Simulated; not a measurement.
All-electron atom: Mg2+ in [Ne].

All-electron calculation, scalar-relativistic Kohn-Sham, BLYP, spin-polarised, spherical densities, point nucleus. Program: a radial shooting solver on a logarithmic mesh with Libxc functionals.

Energy parts (Ry):
part                      energy
total                 -399.13737
kinetic                399.66491
electron-nucleus      -942.47286
Hartree                175.84759
exchange-correlation   -32.17701

Orbitals (lengths in bohr, moments of r in powers of bohr):
orbital  occ.  eigenvalue (Ry)     <r^4>    <r^2>
1s          2        -94.17899  0.001374  0.02299
2s          2         -7.33687    0.6471   0.5823
2p          6         -4.90525    0.8435   0.5996

The highest occupied level is 2p at -66.739 eV. For comparison, the ionisation energy in NIST's Atomic Spectra Database is 80.144 eV (measured). In exact Kohn-Sham theory the highest level is minus the ionisation energy, but local and semilocal functionals leave it too shallow, through self-interaction and a potential that decays too fast; potentials with the right tail come closer. The density falls to 0.001 e/bohr^3 at r = 2.22 bohr.

Run on one thread of a shared host, so times are rough (Intel(R) Xeon(R) Platinum 8259CL CPU @ 2.50GHz): 0.14 s of CPU time, 0.14 s wall, 15 iterations on 2476 mesh points.
